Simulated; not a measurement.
Candidate structures and what became of them. [trisilane]+. Multiplicity 2 throughout.

Atoms are numbered as in this geometry, which each start damages in one way:

```xyz
11

Si     1.8377     0.7162    -0.0416
Si     0.1819    -0.9024    -0.1026
Si    -1.9683    -0.0687     0.1152
H      3.2055     0.2129    -0.1774
H      1.6539     1.6998    -1.1119
H      1.7985     1.4641     1.2178
H      0.4331    -1.9122     0.9400
H      0.2910    -1.6805    -1.3485
H     -2.2730     0.8900    -0.9501
H     -2.1283     0.6542     1.3796
H     -3.0320    -1.0735     0.0796
```
Charge +1, spin multiplicity 2.

Calculation: PBE-D3(BJ)/def2-TZVP, unrestricted.

|  | start | first stationary point | final structure | point group | ΔE (kcal/mol) |
|---|---|---|---|---|---|
| A | bond Si2-Si3 stretched by 0.5 A | first-order saddle (C2v; mode on H; against the end: another conformation, H–Si–Si–Si torsions 63/180° against 43/81/161°) | same bonds | C2 | 0.0 |
| B | all coordinates scaled by 1.25 | first-order saddle (C2v; mode on H; against the end: another conformation, H–Si–Si–Si torsions 63/180° against 43/81/161°) | same bonds | C2 | 0.0 |
| C | all coordinates scaled by 0.88 | first-order saddle (C2v; mode on H; against the end: another conformation, H–Si–Si–Si torsions 63/180° against 43/81/161°) | same bonds | C2 | 0.0 |
| D | bond Si1-Si2 stretched by 1.4 A | first-order saddle (C2v; mode on H; against the end: another conformation, H–Si–Si–Si torsions 63/180° against 43/81/161°) | same bonds | C2 | 0.0 |

A symmetric start tends to keep its symmetry and may stop on a saddle point; such points were followed down their imaginary modes. ΔE is the electronic energy of the final structure above the lowest one found. Bonds are judged by distance (1.2 times the sum of covalent radii, 1.32 for bridging hydrogen, 1.5 where pieces are held stiffly; atoms across a flat four-ring of two O, N, S or halogen bridges, and doubly bridged s-block atoms, are not joined). An optimiser finds the nearest stationary point, so a lower structure may exist.
